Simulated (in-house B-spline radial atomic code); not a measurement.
Whole-atom quantities along the 95-electron series, configuration 1s2 2s2 2p6 3s2 3p6 3d10 4s2 4p6 4d10 4f14 5s2 5p6 5d10 5f5/2(6) 5f7/2(3) 6s2 6p6. Breit and QED terms are first order and not part of the total energy; the density at the nucleus is averaged over the nuclear charge. Computed with a B-spline radial code for spherical atoms: Dirac-Hartree-Fock, jj configuration that fills j = l - 1/2 first, finite nuclei.

For ions that NIST doesn't list, the configuration is carried over from the isoelectronic series.

| ion | Z | E/Z² (Eh) | Σ<r²> (bohr²) | n(0)/Z³ (bohr⁻³) | Lamb diamagnetic shielding (ppm) | repulsion over attraction | Breit energy (eV) | vacuum polarisation (eV) |
| --- | --- | --- | --- | --- | --- | --- | --- | --- |
| Bk2+ | 97 | -3.4205 | 54.253 | 8.9724 | 15393.5 | 0.13513 | 1208.67 | -298.43 |
| Cf3+ | 98 | -3.4421 | 48.924 | 9.432 | 15688.7 | 0.13401 | 1255.58 | -317.92 |
| Es4+ | 99 | ? | ? | ? | ? | ? | ? | ? |
| Fm5+ | 100 | -3.4859 | 41.361 | 10.458 | 16294.5 | 0.13161 | 1354.05 | -360.99 |
| Md6+ | 101 | -3.508 | 38.459 | 11.04 | 16606.1 | 0.13035 | 1405.73 | -384.84 |
| No7+ | 102 | ? | ? | ? | ? | ? | ? | ? |
| Lr8+ | 103 | -3.5527 | 33.735 | 12.264 | 17247.9 | 0.12776 | 1514.14 | -437.36 |
| Rf9+ | 104 | -3.5754 | 31.771 | 12.971 | 17579.5 | 0.12642 | 1571.06 | -466.56 |
| Db10+ | 105 | -3.5982 | 30.009 | 13.728 | 17918.6 | 0.12506 | 1629.86 | -497.83 |
| Sg11+ | 106 | -3.6213 | 28.416 | 14.54 | 18265.7 | 0.12369 | 1690.62 | -531.35 |
| Bh12+ | 107 | -3.6447 | 26.969 | 15.41 | 18621.2 | 0.1223 | 1753.42 | -567.31 |
| Hs13+ | 108 | -3.6683 | 25.645 | 16.374 | 18986.2 | 0.12088 | 1818.36 | -606.06 |
| Mt14+ | 109 | -3.692 | 24.43 | 17.263 | 19358.5 | 0.11947 | 1885.35 | -646.85 |
| Ds15+ | 110 | -3.7161 | 23.309 | 18.263 | 19741.4 | 0.11803 | 1954.68 | -690.9 |
| Rg16+ | 111 | ? | ? | ? | ? | ? | ? | ? |
| Cn17+ | 112 | -3.7653 | 21.31 | 20.618 | 20541.8 | 0.11511 | 2100.78 | -789.89 |
| Fl19+ | 114 | -3.8158 | 19.577 | 23.295 | 21389.7 | 0.11214 | 2257.34 | -904.23 |
| Mc20+ | 115 | -3.8417 | 18.794 | 24.85 | 21834.8 | 0.11063 | 2339.96 | -968.55 |
| Lv21+ | 116 | -3.868 | 18.059 | 26.446 | 22293.1 | 0.10911 | 2425.52 | -1037.34 |
| Ts22+ | 117 | -3.8947 | 17.369 | 28.224 | 22768 | 0.10757 | 2514.34 | -1111.99 |
| Og23+ | 118 | -3.922 | 16.72 | 30.144 | 23259.5 | 0.10602 | 2606.53 | -1192.63 |

(1) Fill in the row of Es4+.

(2) Fill in the row of No7+.

(3) Fill in the row of Rg16+.

(4) With what power of Z does the column «Σ<r²> (bohr²)» change over this range?

## Answers

(1) E/Z² (Eh): -3.4639; Σ<r²> (bohr²): 44.777; n(0)/Z³ (bohr⁻³): 9.9446; Lamb diamagnetic shielding (ppm): 15989; repulsion over attraction: 0.13283; Breit energy (eV): 1304.04; vacuum polarisation (eV): -338.81.

(2) E/Z² (Eh): -3.5303; Σ<r²> (bohr²): 35.945; n(0)/Z³ (bohr⁻³): 11.662; Lamb diamagnetic shielding (ppm): 16924.1; repulsion over attraction: 0.12906; Breit energy (eV): 1459.09; vacuum polarisation (eV): -410.35.

(3) E/Z² (Eh): -3.7405; Σ<r²> (bohr²): 22.272; n(0)/Z³ (bohr⁻³): 19.426; Lamb diamagnetic shielding (ppm): 20136.4; repulsion over attraction: 0.11658; Breit energy (eV): 2026.51; vacuum polarisation (eV): -738.77.

(4) A fit of the logarithm of its size against log Z from Z = 97 to 118 has slope -5.77. Unscreened non-relativistic hydrogenic orbitals would give -2.

Run times: 21 timed runs behind this took 1.2 to 3.4 s of wall time each (median 1.6 s), on one thread (processor not recorded).
